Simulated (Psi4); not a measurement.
The Psi4 input:
```
memory 2 GB

molecule mol {
1 1
Si    0.000000   -0.000000   -0.000000
H    -0.002251    1.464875   -0.010359
H     1.269051   -0.730793   -0.037721
H    -1.266800   -0.734083    0.048080
}

set {
  basis 6-31g*
  reference rks
}

energy('pbe')
print_variables()
```

What total energy does Psi4 with PBE/6-31G* give?

-290.7458 Eh

What is the computed nuclear repulsion energy (PBE/6-31G*)?

15.7975 Eh

What number of basis functions does PBE/6-31G* give?

25
